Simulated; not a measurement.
Reactions of `C[O][Zn][F]`.

Isolated molecules relaxed with PBE0-D4/def2-TZVP; ΔE leaves out vibrations. CBS: MP2 limit from def2 TZ/QZ plus the TZ coupled-cluster correction, frozen cores. This one scheme is used for every species. DFT in def2-TZVPP. For Ga outer-core shells are correlated without core-valence functions, which leaves a few kJ/mol of doubt a bond. Scalar relativity is left out up to krypton. Each species was taken in one conformer, which may not be the lowest.

| reaction | revPBE-D4 (kJ/mol) | LDA (SPW92) (kJ/mol) |
| --- | --- | --- |
| `C[O][Zn][F]` + CH₄ → `C[O][Zn][CH3]` + H–F | 71 | 58 |
| `C[O][Zn][F]` + `C#C` → `C#[C][Zn][F]` + CH₃OH | -30 | -31 |
| `C[O][Zn][F]` + `[OH][AlH2]` → `[OH][AlH][Zn][F]` + CH₃OH | -45 | -47 |
| `C[O][Zn][F]` + `[GaH3]` → `[F][Zn][GaH2]` + CH₃OH | -54 | -54 |

(1) Give the CCSD(T)/CBS values in the same order. (Estimate.)

Largest T1 diagnostic: 0.017, for `C[O][Zn][F]`.

## Answers

(1) The calculation gave: 77, -24, -32, -46 kJ/mol.

Wall-clock times of runs on species here: PBE0-D4/def2-TZVP vibrational analysis (10 runs), 1.2 to 97 s each. They ran on 2 threads of various AMD EPYC and Arm Neoverse processors (where recorded), plus one NVIDIA H100 GPU for one of the runs. Some shared hosts and GPUs; development build.
